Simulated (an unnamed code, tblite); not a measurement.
Cost and result up the ladder for Sr₅S₅ (10 atoms). The state is a singlet with charge 0. Geometry: r2SCAN-D4/def2-SVP.

```csv
atom,x (Å),y (Å),z (Å)
Sr1,-2.694,-0.938,0.501
Sr2,1.034,-1.386,0.162
Sr3,-0.793,0.095,-2.784
Sr4,1.732,2.227,-0.652
Sr5,-0.168,1.195,2.633
S6,2.365,0.897,1.650
S7,-1.123,1.506,-0.176
S8,1.904,0.086,-2.343
S9,-1.359,-2.247,-1.492
S10,-0.898,-1.436,2.501
```

The unnamed code on 2 threads of AMD EPYC 7R13 on a shared host and a share (18 GiB) of an NVIDIA H100 80GB HBM3. Times are rough, summed over both states, and most runs start from the orbitals of an earlier one. PBE0-D4/def2-TZVP serves as the yardstick here, not as an exact answer. The other state is a doublet.

In the def2 sets Sr takes a core potential; there is no spin–orbit coupling. The xTB rows come from tblite. LC-ωPBE has ω = 0.4 bohr⁻¹. HOMO above LUMO, or a gap near zero within one spin, warns that the state may not be the lowest or that an electron is smeared out. The structure comes from a short search, and lower isomers may exist.

Raw xTB energies of ions are shifted by several eV.

```
                          level  functions  vertical IE (eV)  difference from PBE0-D4/def2-TZVP (eV)                                     remarks
                       GFN1-xTB         90             10.79                                    4.17                                           –
               PBE-D4/def2-TZVP        350              6.24                                   -0.37  gap within one spin near zero (+1 doublet)
PBE0-D4/def2-TZVP (with forces)        350              6.62                                    0.00                                           –
              LC-ωPBE/def2-TZVP        350              6.90                                    0.28                                           –
```

(1) Estimate how long each takes.

Results:

(1) PBE-D4/def2-TZVP 8.7 s; LC-ωPBE/def2-TZVP 11 s; PBE0-D4/def2-TZVP (with forces) 12 s. On shared hardware such times vary by a factor of up to 3.
